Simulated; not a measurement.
Ac7+, 82 electrons, occupied as [Xe] 4f14 5d(3/2: 4, 5/2: 5) 6s2 6p(1/2: 2, 3/2: 1) (not the ground configuration).

Method: Dirac Kohn-Sham, relativistic LDA (MacDonald-Vosko exchange, VWN5 correlation), spin-unpolarised, spherical densities, finite nucleus; Fermi nuclear charge, rms radius 5.6697 fm; computed with a radial shooting solver on a logarithmic mesh with Libxc functionals.

Energy parts (hartree):
part                       energy
total                 -25687.7283
kinetic                30759.6295
electron-nucleus      -65476.0642
Hartree                 9402.3396
exchange-correlation    -373.6332

Orbitals (lengths in bohr, moments of r in powers of bohr; r(max) is where P^2 peaks):
[
 {"orbital": "1s1/2", "occ.": "2", "eigenvalue (hartree)": "-3896.410", "<r>": "0.01441", "<1/r>": "114.9", "r(max)": "0.008669", "<r^2>": "0.0002903"},
 {"orbital": "2s1/2", "occ.": "2", "eigenvalue (hartree)": "-722.0234", "<r>": "0.05973", "<1/r>": "28.87", "r(max)": "0.05130", "<r^2>": "0.004295"},
 {"orbital": "2p1/2", "occ.": "2", "eigenvalue (hartree)": "-696.4984", "<r>": "0.04856", "<1/r>": "28.83", "r(max)": "0.03690", "<r^2>": "0.002977"},
 {"orbital": "2p3/2", "occ.": "4", "eigenvalue (hartree)": "-578.8962", "<r>": "0.05832", "<1/r>": "21.86", "r(max)": "0.04541", "<r^2>": "0.004144"},
 {"orbital": "3s1/2", "occ.": "2", "eigenvalue (hartree)": "-182.5745", "<r>": "0.1553", "<1/r>": "10.55", "r(max)": "0.1445", "<r^2>": "0.02774"},
 {"orbital": "3p1/2", "occ.": "2", "eigenvalue (hartree)": "-170.8087", "<r>": "0.1460", "<1/r>": "10.47", "r(max)": "0.1339", "<r^2>": "0.02497"},
 {"orbital": "3p3/2", "occ.": "4", "eigenvalue (hartree)": "-143.9199", "<r>": "0.1636", "<1/r>": "8.626", "r(max)": "0.1509", "<r^2>": "0.03112"},
 {"orbital": "3d3/2", "occ.": "4", "eigenvalue (hartree)": "-124.7946", "<r>": "0.1413", "<1/r>": "8.536", "r(max)": "0.1162", "<r^2>": "0.02342"},
 {"orbital": "3d5/2", "occ.": "6", "eigenvalue (hartree)": "-119.2091", "<r>": "0.1465", "<1/r>": "8.150", "r(max)": "0.1208", "<r^2>": "0.02507"},
 {"orbital": "4s1/2", "occ.": "2", "eigenvalue (hartree)": "-47.73788", "<r>": "0.3387", "<1/r>": "4.521", "r(max)": "0.3220", "<r^2>": "0.1297"},
 {"orbital": "4p1/2", "occ.": "2", "eigenvalue (hartree)": "-42.45783", "<r>": "0.3375", "<1/r>": "4.415", "r(max)": "0.3180", "<r^2>": "0.1298"},
 {"orbital": "4p3/2", "occ.": "4", "eigenvalue (hartree)": "-35.55131", "<r>": "0.3732", "<1/r>": "3.777", "r(max)": "0.3516", "<r^2>": "0.1583"},
 {"orbital": "4d3/2", "occ.": "4", "eigenvalue (hartree)": "-26.98949", "<r>": "0.3713", "<1/r>": "3.598", "r(max)": "0.3397", "<r^2>": "0.1590"},
 {"orbital": "4d5/2", "occ.": "6", "eigenvalue (hartree)": "-25.70036", "<r>": "0.3823", "<1/r>": "3.461", "r(max)": "0.3495", "<r^2>": "0.1683"},
 {"orbital": "4f5/2", "occ.": "6", "eigenvalue (hartree)": "-14.42400", "<r>": "0.3756", "<1/r>": "3.183", "r(max)": "0.2994", "<r^2>": "0.1660"},
 {"orbital": "4f7/2", "occ.": "8", "eigenvalue (hartree)": "-14.09735", "<r>": "0.3811", "<1/r>": "3.132", "r(max)": "0.3038", "<r^2>": "0.1708"},
 {"orbital": "5s1/2", "occ.": "2", "eigenvalue (hartree)": "-12.69581", "<r>": "0.7134", "<1/r>": "1.989", "r(max)": "0.6753", "<r^2>": "0.5689"},
 {"orbital": "5p1/2", "occ.": "2", "eigenvalue (hartree)": "-10.68507", "<r>": "0.7445", "<1/r>": "1.880", "r(max)": "0.6969", "<r^2>": "0.6223"},
 {"orbital": "5p3/2", "occ.": "4", "eigenvalue (hartree)": "-9.09717", "<r>": "0.8218", "<1/r>": "1.649", "r(max)": "0.7680", "<r^2>": "0.7576"},
 {"orbital": "5d3/2", "occ.": "4", "eigenvalue (hartree)": "-6.12192", "<r>": "0.9253", "<1/r>": "1.433", "r(max)": "0.8375", "<r^2>": "0.9701"},
 {"orbital": "5d5/2", "occ.": "5", "eigenvalue (hartree)": "-5.88320", "<r>": "0.9519", "<1/r>": "1.385", "r(max)": "0.8611", "<r^2>": "1.026"},
 {"orbital": "6s1/2", "occ.": "2", "eigenvalue (hartree)": "-4.23860", "<r>": "1.492", "<1/r>": "0.8953", "r(max)": "1.413", "<r^2>": "2.468"},
 {"orbital": "6p1/2", "occ.": "2", "eigenvalue (hartree)": "-3.59555", "<r>": "1.615", "<1/r>": "0.8201", "r(max)": "1.520", "<r^2>": "2.899"},
 {"orbital": "6p3/2", "occ.": "1", "eigenvalue (hartree)": "-3.24738", "<r>": "1.761", "<1/r>": "0.7406", "r(max)": "1.668", "<r^2>": "3.442"}
]

The highest occupied level is 6p3/2 at -88.366 eV. Summed over all electrons, <r^2> = 34.27 bohr^2, which gives a Langevin (diamagnetic) susceptibility term of -27.1 x 10^-6 cm^3/mol.

The calculation behind this took 0.15 s of wall time on one thread (processor not recorded).
